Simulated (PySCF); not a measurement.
Constitutional and geometric isomers with formula CH7B2N. All species are isolated molecules in the gas phase. One relaxed conformer stands for each flexible species; it need not be the lowest. Strings in code marks are SMILES.

Quantity: electronic energy of isomers of CH7B2N relative to `BNBC` (B–N–B–C torsion 180°), in kcal/mol.

Case: `BBCN`. Geometry of `BBCN` (neutral, multiplicity 1, Å):

```xyz
11

B      2.0771     0.3571     0.0981
B      0.5931    -0.2639    -0.2109
C     -0.7571     0.1601     0.4764
N     -2.0498    -0.2509    -0.1039
H      2.5286     1.2486    -0.5613
H      2.7917    -0.0582     0.9631
H      0.5337    -1.1609    -1.0127
H     -0.8029     1.2362     0.6716
H     -0.6853    -0.2708     1.4901
H     -2.2050     0.2400    -0.9772
H     -2.0239    -1.2372    -0.3404
```

### Question
Give the electronic energy of isomers of CH7B2N relative to `BNBC` (B–N–B–C torsion 180°) at the level PBE-D3(BJ)/def2-TZVP // B3LYP-D3(BJ)/def2-TZVP (PySCF).

### Answer
80.8 kcal/mol.
